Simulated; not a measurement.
Reactions of CH$_{6}$O$_{4}$Si, SMILES `OC[Si](O)(O)O`.

Computed with an electronic-structure code on PBE0-D4/def2-TZVP structures; ΔE is electronic, products minus reactants. CCSD(T)/CBS adds triple-zeta CCSD(T) − MP2 to the extrapolated MP2 energy (def2 sets, frozen cores). This one scheme is used for every species, atoms too. Open shells (•) are unrestricted, without spin–orbit coupling. Spin–orbit coupling would lower the free atoms: a little for C, O, Si. One conformer a species, not always the lowest.

**Question.** Order these by ΔE at CCSD(T)/CBS, lowest first. (Best estimate.)
A. `OC[Si](O)(O)O` → `[CH2]O`• + `O[Si](O)O`•
B. `OC[Si](O)(O)O` → C• + 6 H• + 4 O• + Si•
C. `OC[Si](O)(O)O` + `CNC` → `CN(C)[Si](O)(O)O` + CH₃OH
D. `OC[Si](O)(O)O` + `O[SiH2]S` → `O[SiH2]S[Si](O)(O)O` + CH₃OH
E. `OC[Si](O)(O)O` + `C=CCS` → `O[Si](O)(O)S` + `C=CCCO`
F. `OC[Si](O)(O)O` + H–F → `O[Si](O)(O)CF` + H₂O
G. `OC[Si](O)(O)O` + `BO` → `BO[Si](O)(O)O` + CH₃OH
H. `OC[Si](O)(O)O` → `OCO` + `O[Si]O`

**Answer.** G (-117.8 kJ/mol), E (-100.7 kJ/mol), D (-87.3 kJ/mol), C (-78.9 kJ/mol), F (+0.3 kJ/mol), H (+284.6 kJ/mol), A (+378.5 kJ/mol), B (+4832.6 kJ/mol).

Largest T1 diagnostic: 0.016, for `[CH2]O`•.

Wall times of runs on species here: PBE0-D4/def2-TZVP vibrational analysis (13 runs), 0.8 s to 3.2 min each. They ran on 2 to 4 threads of various AMD EPYC and Arm Neoverse processors (where recorded), plus one NVIDIA H100 GPU for one of the runs. Some shared hosts and GPUs; development build.
